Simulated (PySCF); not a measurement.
The scaffold silaethenyl-X carries different groups X. Isolated molecules, 0 K electronic values unless said otherwise. One relaxed conformer stands for each flexible species; it need not be the lowest. Strings in code marks are SMILES.

Level of theory: ωB97X-D3(BJ)/def2-TZVP // PBE0-D3(BJ)/def2-TZVP run with PySCF. Delta-SCF ions had no search for a lower state. Excitations are Tamm–Dancoff values on a coarser integration grid. The basis has no diffuse functions, so Rydberg states are missing or too high.

| species | S1 oscillator strength | vertical ionisation energy (Delta-SCF) (eV) | brightest of the four lowest singlets (TDA) (eV) | S1–T1 gap (TDA) (eV) |
|---|---|---|---|---|
| X = H (`C=[SiH2]`) | [?] | 8.79 | 5.60 | 2.77 |
| X = isopropyl (`C=[SiH]C(C)C` (C–Si–C–C torsion 125°)) | [?] | 8.19 | 5.70 | 2.61 |
| X = fluoro (`C=[SiH]F`) | 0.048 | 8.91 | 5.94 | 2.12 |
| X = chloro (`C=[SiH]Cl`) | [?] | 8.76 | [?] | 2.46 |
| X = iodo | 0.004 | [?] | 5.35 | 1.92 |
| X = amino (`C=[SiH]N`) | 0.015 | 7.85 | 5.77 | 1.94 |
| X = acetyl (`CC([SiH]=C)=O` (C–Si–C–O torsion 0°)) | 0.000 | [?] | [?] | 1.00 |
| X = silyl | [?] | [?] | 5.32 | 2.72 |
| X = borono (`C=[SiH]B(O)O`) | 0.381 | [?] | 5.10 | 2.65 |
| X = hydroxymethyl (`C(O)[SiH]=C` (C–Si–C–O torsion -4°, Si–C–O–H torsion -47°)) | 0.339 | [?] | 5.69 | 2.62 |
| X = fluoromethyl (`C=[SiH]CF` (C–Si–C–F torsion 128°)) | 0.371 | 8.74 | [?] | 2.70 |
| X = methylamino (`[SiH](NC)=C` (C–Si–N–C torsion 0°)) | 0.029 | 7.68 | 5.66 | 2.00 |

Task: Some entries are withheld; supply them.

Result: 
- X = H (`C=[SiH2]`), S1 oscillator strength: 0.362
- X = isopropyl (`C=[SiH]C(C)C` (C–Si–C–C torsion 125°)), S1 oscillator strength: 0.361
- X = chloro (`C=[SiH]Cl`), S1 oscillator strength: 0.030
- X = chloro (`C=[SiH]Cl`), brightest of the four lowest singlets (TDA) (eV): 5.67
- X = iodo, vertical ionisation energy (Delta-SCF) (eV): 8.55
- X = acetyl (`CC([SiH]=C)=O` (C–Si–C–O torsion 0°)), vertical ionisation energy (Delta-SCF) (eV): 8.66
- X = acetyl (`CC([SiH]=C)=O` (C–Si–C–O torsion 0°)), brightest of the four lowest singlets (TDA) (eV): 4.85
- X = silyl, S1 oscillator strength: 0.375
- X = silyl, vertical ionisation energy (Delta-SCF) (eV): 8.54
- X = borono (`C=[SiH]B(O)O`), vertical ionisation energy (Delta-SCF) (eV): 8.21
- X = hydroxymethyl (`C(O)[SiH]=C` (C–Si–C–O torsion -4°, Si–C–O–H torsion -47°)), vertical ionisation energy (Delta-SCF) (eV): 8.56
- X = fluoromethyl (`C=[SiH]CF` (C–Si–C–F torsion 128°)), brightest of the four lowest singlets (TDA) (eV): 5.65
